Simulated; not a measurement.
Reactions of C2H5ClSi (`[SiH3]C=CCl`).

Computed with an electronic-structure code on PBE0-D4/def2-TZVP structures; ΔE is electronic, products minus reactants. CCSD(T)/CBS is the MP2 limit (def2-TZVPP, def2-QZVPP) plus CCSD(T) − MP2 in def2-TZVPP, frozen cores. This one scheme is used for every species. Double bonds are as drawn, so ΔE can hold a change between cis and trans. For Ga outer-core shells are correlated without core-valence functions, which leaves a few kJ/mol of doubt a bond. Scalar relativity is left out up to krypton. Each species was taken in one conformer, which may not be the lowest.

| reaction | CCSD(T)/CBS(def2) (kJ/mol) |
| --- | --- |
| `[SiH3]/C=C/Cl` + `[NH2][Al]([NH2])[OH]` → `[NH2][Al]([NH2])[O][SiH3]` + `C=CCl` | -108 |
| `[SiH3]/C=C/Cl` + `CBS[SiH2]C` → `C[SiH2]S[SiH3]` + `CB/C=C/Cl` | 6 |
| `[SiH3]/C=C/Cl` + `[NH2][AlH][Cl]` → `[SiH3][NH][AlH][Cl]` + `C=CCl` | -46 |
| `[SiH3]/C=C/Cl` + `C=CCN` → `C=CCN[SiH3]` + `C=CCl` | -46 |
| `[SiH3]/C=C/Cl` + H–F → `F/C=C/[SiH3]` + HCl | ? |
| `[SiH3]/C=C/Cl` + `[NH2][GaH][AlH2]` → `[NH2][GaH][SiH3]` + `[AlH2]/[CH]=C/Cl` | -15 |
| `[SiH3]/C=C/Cl` + `O[SiH]1CS[SiH2]1` → `O[SiH2]/C=C/Cl` + `C1[SiH2][SiH2]S1` | ? |
| `[SiH3]/C=C/Cl` + H₂O → `O/C=C/[SiH3]` + HCl | ? |
| `[SiH3]/C=C/Cl` + `COCS` → `COCS[SiH3]` + `C=CCl` | -52 |
| `[SiH3]/C=C/Cl` + `[NH2][AlH][OH]` → `[OH][AlH][NH][SiH3]` + `C=CCl` | -47 |

(1) Fill in the missing values. (Estimate.)

Largest T1 diagnostic: 0.015, for `[NH2][GaH][AlH2]`.

Answers

(1) The program gave: `[SiH3]/C=C/Cl` + H–F → `F/C=C/[SiH3]` + HCl: +18.8 kJ/mol; `[SiH3]/C=C/Cl` + `O[SiH]1CS[SiH2]1` → `O[SiH2]/C=C/Cl` + `C1[SiH2][SiH2]S1`: -2.0 kJ/mol; `[SiH3]/C=C/Cl` + H₂O → `O/C=C/[SiH3]` + HCl: +1.0 kJ/mol.

Wall-clock times of runs on species here (2 to 14 atoms): PBE0-D4/def2-TZVPP single point (26 runs), 0.15 to 5.5 s each; MP2/def2-QZVPP single point (19 runs), 4.4 to 49 s each; PBE0-D4/def2-TZVP relaxation (26 runs), 0.65 to 77 s each; PBE0-D4/def2-TZVP vibrational analysis (21 runs), 0.8 s to 4.5 min each. They ran on 2 to 4 threads of various AMD EPYC, Arm Neoverse and Intel Xeon processors (where recorded). Some hosts were shared with other jobs. The program was a development build.
